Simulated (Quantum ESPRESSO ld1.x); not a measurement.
Species: Fr81+. Configuration: [He] 2s2 2p2. Method: non-relativistic Kohn-Sham, LDA (Slater exchange, VWN5 correlation), spin-unpolarised, spherical densities, point nucleus; relativity is left out, which matters for an element this heavy; computed with ld1.x of Quantum ESPRESSO 7.5.

Radial electron density D(r) = 4 pi r^2 rho(r):

```
   r/bohr * D(r) (the largest magnitude, 104, reaches the edge; | marks zero)
 0.001507 |    *
 0.001645 |     *
 0.001811 |      *
 0.001993 |        *
 0.002194 |         *
 0.002415 |           *
 0.002659 |             *
 0.002927 |               *
 0.003221 |                 *
 0.003546 |                    *
 0.003903 |                       *
 0.004297 |                          *
  0.00473 |                             *
 0.005206 |                                 *
 0.005731 |                                    *
 0.006308 |                                        *
 0.006944 |                                           *
 0.007643 |                                               *
 0.008414 |                                                 *
 0.009261 |                                                    *
  0.01019 |                                                     *
  0.01122 |                                                      *
  0.01225 |                                                      *
  0.01349 |                                                     *
  0.01485 |                                                   *
  0.01634 |                                                *
  0.01799 |                                            *
   0.0198 |                                        *
   0.0218 |                                    *
    0.024 |                                *
  0.02641 |                             *
  0.02907 |                           *
    0.032 |                           *
  0.03523 |                           *
  0.03878 |                            *
  0.04268 |                              *
  0.04699 |                                *
  0.05172 |                                 *
  0.05693 |                                 *
  0.06267 |                               *
  0.06898 |                            *
  0.07593 |                        *
  0.08358 |                   *
  0.09127 |               *
   0.1005 |          *
   0.1106 |      *
   0.1217 |   *
    0.134 | *
   0.1475 |*
   0.1624 *
   0.1787 *
   0.1967 *
   0.2166 *
   0.2384 *
```

D(r) has 2 maxima, at r = 0.0115, 0.0543 bohr, and minima at 0.0325 bohr, inside which lie 2.25 electrons.

The run behind this took 0.96 s on one thread (processor not recorded).
